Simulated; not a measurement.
All-electron atom: Po V in [Hg].

Calculated with a radial shooting solver on a logarithmic mesh with Libxc functionals: scalar-relativistic Kohn-Sham, r2SCAN, spin-polarised, spherical densities, finite nucleus; meta-GGA in the generalised Kohn-Sham scheme; Fermi nuclear charge, rms radius 5.5628 fm.

Energy parts (hartree):
| part | energy |
|---|---|
| total | -22184.8995 |
| kinetic | 25236.4183 |
| electron-nucleus | -55385.2949 |
| Hartree | 8366.1487 |
| exchange-correlation | -402.1717 |

Orbitals (lengths in bohr, moments of r in powers of bohr; <r^-3> diverges for s and p1/2):
| orbital | occ. | eigenvalue (hartree) | <1/r> | <r^-3> | <r^4> | <r> |
|---|---|---|---|---|---|---|
| 1s | 2 | -3431.087 | 105.2 | - | 3.139e-07 | 0.01554 |
| 2s | 2 | -621.6675 | 24.75 | - | 0.00004481 | 0.06538 |
| 2p | 6 | -530.5641 | 21.54 | 32580 | 0.00003782 | 0.05968 |
| 3s | 2 | -152.4831 | 9.177 | - | 0.001596 | 0.1686 |
| 3p | 6 | -126.4385 | 8.250 | 7648 | 0.001804 | 0.1710 |
| 3d | 10 | -100.5906 | 7.716 | 910.8 | 0.001389 | 0.1552 |
| 4s | 2 | -36.89269 | 3.956 | - | 0.03423 | 0.3700 |
| 4p | 6 | -28.32540 | 3.548 | 1903 | 0.04613 | 0.3950 |
| 4d | 10 | -18.59704 | 3.193 | 202.3 | 0.06117 | 0.4141 |
| 4f | 14 | -7.93794 | 2.813 | 42.06 | 0.09153 | 0.4290 |
| 5s | 2 | -7.92755 | 1.685 | - | 0.7769 | 0.8118 |
| 5p | 6 | -5.49097 | 1.451 | 371.6 | 1.336 | 0.9210 |
| 5d | 10 | -2.73281 | 1.133 | 28.16 | 3.709 | 1.155 |
| 5f | 0 | -0.68156 | 0.5234 | 1.147 | 88.59 | 2.426 |
| 6s | 2 | -1.98320 | 0.6894 | - | 21.82 | 1.877 |
| 6p | 0 | -1.42190 | 0.5716 | 59.65 | 43.88 | 2.232 |
| 6d | 0 | -0.80008 | 0.4247 | 4.303 | 157.9 | 3.031 |

The highest occupied level is 6s at -53.966 eV. The electron density at the nucleus is 3.487e+06 e/bohr^3 (large components only). Summed over all electrons, <r^2> = 37.31 bohr^2, which gives a Langevin (diamagnetic) susceptibility term of -29.5 x 10^-6 cm^3/mol. For comparison, the ionisation energy in NIST's Atomic Spectra Database is 57 eV (theoretical). In exact Kohn-Sham theory the highest level is minus the ionisation energy, but local and semilocal functionals leave it too shallow, through self-interaction and a potential that decays too fast; potentials with the right tail come closer. The density falls to 0.001 e/bohr^3 at r = 3.27 bohr.

Run on one thread of a shared host, so times are rough (Arm Neoverse V2): 0.27 s of CPU time, 0.27 s wall, 12 iterations on 2266 mesh points.

Beside tabulated values, note that scalar-relativistic runs lack spin-orbit coupling.
